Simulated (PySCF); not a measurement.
# Telling isomers of C₆H₅FO apart by NMR

One averaged value for each set of equivalent atoms, one computed conformer, gas phase, no relativistic terms. Structure optimised with GFN2-xTB; NMR shieldings at PBE0/pcSseg-1/GIAO; PySCF 2.14.

Shifts are taken against calculated references (same method and geometry level): ¹H (σ = 31.72 ppm) and ¹³C (σ = 186.93 ppm) vs TMS. Splittings of carbon signals by F and P are missing where no couplings were computed. Where no couplings were computed, multiplicities follow the n + 1 count of equivalent neighbours, and m marks all less simple cases (inequivalent or close neighbours, rings, F or P nearby). Shifts are as computed. Against solution values, carbons near 30 ppm lie about +3 ppm off and those near 130 ppm about +5 ppm. Of 1211 compounds with measured shifts, 218 miss one by over three times the rms of a fit or turn the order of signals round; such compounds aren't used in these exercises. OH and NH positions are gas-phase values without hydrogen bonding to other molecules.

(1) Tabulate the signals of `Oc1ccccc1F`, `C#C/C=C(/F)OC=C` and their relative energies.

(2) What is the quickest way to tell Oc1ccccc1F from C#C/C=C(/F)OC=C?

## Answers

(1) 
```tsv
SMILES	carbon types	δC	δH	E rel. (kcal/mol)
Oc1ccccc1F	2×C 4×CH	160.0, 152.1, 130.5, 124.5, 122.3, 121.3	7.39 (m, 1H), 7.36 (m, 1H), 7.33 (m, 1H), 7.06 (m, 1H), 5.11 (br s, 1H)	0.0
C#C/C=C(/F)OC=C	2×C 3×CH 1×CH2	174.4, 148.0, 102.2, 91.9, 79.1, 68.9	7.22 (m, 1H), 5.21 (m, 1H), 4.82 (m, 1H), 4.55 (m, 1H), 2.77 (d, 1H)	82.5
```

Energies are electronic energies at PBE0/pcSseg-1 on these geometries, without zero-point or thermal terms, each for the one conformer computed, which needn't be the lowest.

(2) Both give the same number of carbon signals, but DEPT or the intensities differ. The first has an aromatic CH at 121.3 ppm, the second a β carbon of an enol-ether or enamine type C=C (CH2) at 102.2 ppm. Their most deshielded carbons lie at 160.0 and 174.4 ppm.

Time and hardware: of two timed runs behind this (PBE0/pcSseg-1 NMR shielding; inputs of 13 atoms), the shorter needed 22 s of wall time and the longer 23 s, on one thread of Arm Neoverse V1. The hosts were shared, so the times are rough.
